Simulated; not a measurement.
Consider the cleavage of the Al–B bond: `[AlH2][BH]O[SiH3]` + `CCN` → `CC[NH][AlH2]` + `BO[SiH3]`.

Program: an electronic-structure code. Geometries: PBE0-D4/def2-TZVP. ΔE: electronic, gas phase. CCSD(T)/CBS adds triple-zeta CCSD(T) − MP2 to the extrapolated MP2 energy (def2 sets, frozen cores). DFT in def2-TZVPP. B3LYP here is the variant with VWN-RPA as its local correlation; programs differ in this. One conformer a species, not always the lowest.

`[AlH2][BH]O[SiH3]`:

```xyz
10

Al    0.110    2.448   -0.912
B    -0.319    0.367   -0.576
O     0.260   -0.284    0.464
Si    0.140   -1.857    0.985
H    -0.772    3.602   -0.252
H     1.306    2.913   -1.861
H    -1.069   -0.283   -1.278
H    -0.787   -2.612    0.104
H     1.495   -2.455    0.948
H    -0.365   -1.839    2.378
```

`CCN`:

Cartesian coordinates in Å:
```
C 0.574 -0.593 -0.685
C -0.590 0.230 -0.154
N -0.433 0.748 1.195
H 0.382 -0.947 -1.703
H 0.754 -1.469 -0.055
H 1.494 -0.002 -0.705
H -1.505 -0.371 -0.177
H -0.774 1.080 -0.819
H 0.390 1.336 1.252
H -0.290 -0.012 1.850
```

`CC[NH][AlH2]`:

Z-matrix (Å, degrees):
```
C
C 1 1.519
H 1 1.093 2 111.1
H 1 1.093 2 110.7 3 -120.6
H 1 1.094 2 110.8 3 119.8
N 2 1.449 1 113.2 3 -179.6
H 2 1.099 1 109.2 3 -55.9
H 2 1.095 1 109.4 3 59.7
Al 6 1.768 2 128.5 1 -117.0
H 6 1.011 2 111.7 1 61.4
H 9 1.584 6 117.4 2 -0.8
H 9 1.584 6 117.7 2 179.3
```

`BO[SiH3]`:

Z-matrix (Å, degrees):
```
Si
O 1 1.658
H 1 1.482 2 107.9
H 1 1.482 2 107.9 3 -118.9
H 1 1.485 2 110.1 3 120.6
B 2 1.347 1 132.3 3 -120.7
H 6 1.199 2 118.0 1 180.0
H 6 1.204 2 120.0 1 0.0
```

```
        level  ΔE (eV)
  LDA (SPW92)    -1.41
         PBE0    -1.35
        B3LYP    -1.47
MP2/CBS(def2)    -1.59
```

Task: What does CCSD(T)/CBS give? (Best estimate.)

Result: The calculation gave: -1.48 eV. The listed levels differ from it by 0.07, 0.13, 0.01, -0.11 eV.

Largest T1 diagnostic among the species: 0.013.

From BLYP to BHLYP (50 % exact exchange), in def2-TZVPP and without D4, ΔE moves by −0.07 eV. Leaving LDA and LC-ωPBE aside and taking each functional with its dispersion term where it has one, the values, not all of them listed here, spread over 0.18 eV, from BHLYP-D4 to revPBE-D4. LDA lies −0.08 eV from PBE without D4. At CCSD(T), def2-SVP lies −0.03 eV from the extrapolated value and def2-TZVPP −0.00 eV.

CCSD(T)/CBS has its own doubt, a few kJ/mol and more with outer-core shells, so smaller differences from it don't rank the levels.

Wall times of runs on species here (8 to 12 atoms): revPBE-D4/def2-TZVPP single point (4 runs), 0.8 to 3.1 s each; PBE-D4/def2-TZVPP single point (4 runs), 0.95 to 3.9 s each; PBE0-D4/def2-TZVPP single point (4 runs), 1 to 4.5 s each; LC-wPBE/def2-TZVPP single point (3 runs), 0.95 to 4.3 s each; PBE0-D4/def2-TZVP relaxation (4 runs), 7.5 to 39 s each; PBE0-D4/def2-TZVP vibrational analysis (4 runs), 25 s to 3.7 min each. They ran on 2 to 4 threads of various Arm Neoverse and Intel Xeon processors (where recorded). Some hosts were shared with other jobs. The program was a development build.
